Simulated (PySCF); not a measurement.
These 2 structures share the formula C4H10GeO3. Computed with PySCF, PBE0-D3(BJ)/def2-SVP geometry optimisation, gas phase. One conformer each; no zero-point energy, no entropy. No frequencies were run at this level. Point groups hold within 0.08 Å.

Question: Rank from lowest to highest electronic energy at this level (kcal/mol).
A. `[CH3:1][CH:2]([CH3:3])[O:4][GeH2:5][C:6](=[O:7])[OH:8]` with C1–C2–O4–Ge5 -128°, C2–O4–Ge5–C6 66°, O4–Ge5–C6–O7 177°, Ge5–C6–O8–H 180°
B. `[GeH3:1][O:2][C@@H:3]1[CH2:4][CH2:5][O:6][CH2:7][O:8]1` with Ge1–O2–C3–C4 175°, O2–C3–C4–C5 -73°, C3–C4–C5–O6 -54°, C4–C5–O6–C7 59°, C5–O6–C7–O8 -61°

Answer: A (0.0), B (16.7).

As drawn, the lower has a C=O bond, an O–H bond and a C(=O)–O unit, which the higher lacks.

```json
{"SMILES": "CC(C)[O][GeH2][C](=O)O", "E (Eh)": "-2459.92022", "E rel (kcal/mol)": "0.0", "dipole (D)": "1.50", "point group": "C1", "A, B, C (MHz)": "2285, 920.6, 714.2"}
{"SMILES": "[GeH3][O][C@@H]1CCOCO1", "E (Eh)": "-2459.89362", "E rel (kcal/mol)": "16.7", "dipole (D)": "1.31", "point group": "C1", "A, B, C (MHz)": "3378, 772.9, 713.0"}
```

Of two timed runs behind this (PBE0-D3(BJ)/def2-SVP geometry optimisation; inputs of 18 atoms), the shorter took 5 min of wall time and the longer 8.6 min, on one thread of Arm Neoverse V2 (where recorded). Some hosts were shared with other jobs, which can slow a run.
